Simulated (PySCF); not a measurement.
Unrelated species, one level of theory. Method: PySCF 2.14.0, density-fitted response routines, TDDFT CAM-B3LYP/def2-SVPD, vertical, gas phase, core orbitals frozen in the response. Geometries: GFN2-xTB; one conformer of each isolated species. Triplets are in the Tamm–Dancoff approximation. 'Strongest' means the level of largest summed f among the lowest 8 singlets; it needn't be the same kind of state in each.

Problem. Rank by computed lowest singlet excitation energy, highest first.
A. `FC(F)C#P`
B. `CNc1ccsc1C=O`
C. `FCCn1ccnc1`
D. `C#Cc1noc(CO)n1`
E. `[SiH3]c1cpccp1`
F. `FC(F)(F)c1csc(=S)s1`

Solution. C (6.36 eV), D (5.70 eV), E (4.29 eV), A (4.15 eV), B (4.02 eV), F (2.93 eV).

| SMILES | S1 (eV) | HOMO (eV) | first f ≥ 0.01 (nm) | f (strongest) | α (au) | T1 (eV) | S1 mainly |
| --- | --- | --- | --- | --- | --- | --- | --- |
| FCCn1ccnc1 | 6.36 | -7.99 | 195 | 0.10 | 70.4 | 4.55 | H→L (61%) |
| C#Cc1noc(CO)n1 | 5.70 | -9.44 | 208 | 0.14 | 77.1 | 3.90 | H-2→L (78%) |
| [SiH3]c1cpccp1 | 4.29 | -8.10 | 289 | 0.26 | 123.3 | 2.45 | H→L+1 (70%) |
| FC(F)C#P | 4.15 | -9.81 | 179 | 0.75 | 49.3 | 3.20 | H→L (76%) |
| CNc1ccsc1C=O | 4.02 | -7.18 | 309 | 0.20 | 104.4 | 2.61 | H→L (98%) |
| FC(F)(F)c1csc(=S)s1 | 2.93 | -8.09 | 313 | 0.19 | 110.2 | 2.42 | H-1→L (99%) |

H and L stand for HOMO and LUMO.

- `FCCn1ccnc1`: Löwdin shares by element: HOMO carbon 74% or more, nitrogen 10% or more (atoms not listed hold the other 16%); LUMO carbon 33% or more, hydrogen 25% or more (atoms not listed hold the other 42%).
- `C#Cc1noc(CO)n1`: Löwdin shares by element: HOMO carbon 53% or more, nitrogen 23% or more (atoms not listed hold the other 25%); LUMO carbon 31% or more, nitrogen 25% or more, oxygen 13% or more (atoms not listed hold the other 31%).
- `[SiH3]c1cpccp1`: Löwdin shares by element: HOMO phosphorus 50%, carbon 24% or more (atoms not listed hold the other 27%); LUMO phosphorus 57%, carbon 21% or more (atoms not listed hold the other 22%).
- `FC(F)C#P`: Löwdin shares by element: HOMO carbon 54%, phosphorus 41%; LUMO phosphorus 52%, carbon 40%.
- `CNc1ccsc1C=O`: Löwdin shares by element: HOMO carbon 27% or more, nitrogen 24%, sulfur 18% (atoms not listed hold the other 31%); LUMO carbon 46% or more, oxygen 14% (atoms not listed hold the other 40%).
- `FC(F)(F)c1csc(=S)s1`: Löwdin shares by element: HOMO sulfur 67%, carbon 11% or more (atoms not listed hold the other 22%); LUMO sulfur 60%, carbon 36% or more.

Cost: 6 timed runs behind this (TDDFT CAM-B3LYP/def2-SVPD; inputs of 6 to 16 atoms) took 9.4 s to 2.2 min of wall time each (median 56 s), on one thread of Arm Neoverse V1 or Intel Xeon Platinum 8259CL (where recorded). Some hosts were shared with other jobs.
